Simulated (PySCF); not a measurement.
Isomers of C5H8FNSi, one GFN2-xTB conformer each. Single-point energies are computed at PBE0/pcSseg-1 (PySCF, gas phase, no added dispersion term), electronic only.

| SMILES | GFN2-xTB relative energy (kJ/mol) |
| --- | --- |
| N=C1C[SiH](/C=C/F)C1 | 296.7 |
| C=C(C#N)[Si](C)(C)F | 121.8 |
| C[SiH2]n1cccc1F | 0.0 |

Conformers: `[NH:1]=[C:2]1[CH2:3][SiH:4](/[CH:5]=[CH:6]/[F:7])[CH2:8]1` with C3–Si4–C5–C6 -138°, N1–C2–C3–Si4 -167°, C2–C3–Si4–C5 -121°, C3–Si4–C8–C2 8°, N1–C2–C8–Si4 166°; `[CH2:1]=[C:2]([C:3]#[N:4])[Si:5]([CH3:6])([CH3:7])[F:8]` with C1–C2–Si5–C6 116°; `[CH3:1][SiH2:2][n:3]1[cH:4][cH:5][cH:6][c:7]1[F:8]` with C1–Si2–N3–C4 119°.

Problem. What does PBE0/pcSseg-1 give for the same structures?

Solution. 
```
              SMILES  PBE0/pcSseg-1 E (Eh)  PBE0/pcSseg-1 (kJ/mol)  GFN2-xTB (kJ/mol)  point group
 C=C(C#N)[Si](C)(C)F            -638.92588                     0.0              121.8           Cs
     C[SiH2]n1cccc1F            -638.88124                   117.2                0.0           C1
N=C1C[SiH](/C=C/F)C1            -638.81822                   282.7              296.7            –
```

GFN2-xTB puts C[SiH2]n1cccc1F lowest instead; measured from each level's own lowest isomer, the values differ by up to 121.8 kJ/mol (C=C(C#N)[Si](C)(C)F: 121.8 against 0.0). As drawn, the lowest has a C≡N group and an Si–F bond, which the highest lacks; the highest has a four-membered ring, a C=N bond and an N–H bond, which the lowest lacks.

Problem. Which frontier levels, dipoles and rotational constants go with these structures?

Solution. 
```tsv
SMILES	HOMO (eV, PBE0/pcSseg-1)	LUMO (eV)	dipole (D)	A, B, C (MHz)
C=C(C#N)[Si](C)(C)F	-8.32	-1.75	2.41	2184, 1263, 1093
C[SiH2]n1cccc1F	-6.10	0.63	1.93	3008, 1382, 1058
N=C1C[SiH](/C=C/F)C1	-7.01	-0.55	1.95	6462, 659.9, 645.6
```

Timing: 3 timed runs behind this (PBE0/pcSseg-1 NMR shielding; inputs of 16 atoms) took 25 to 52 s of wall time each, on one thread of various Arm Neoverse processors. The hosts were shared with other jobs.
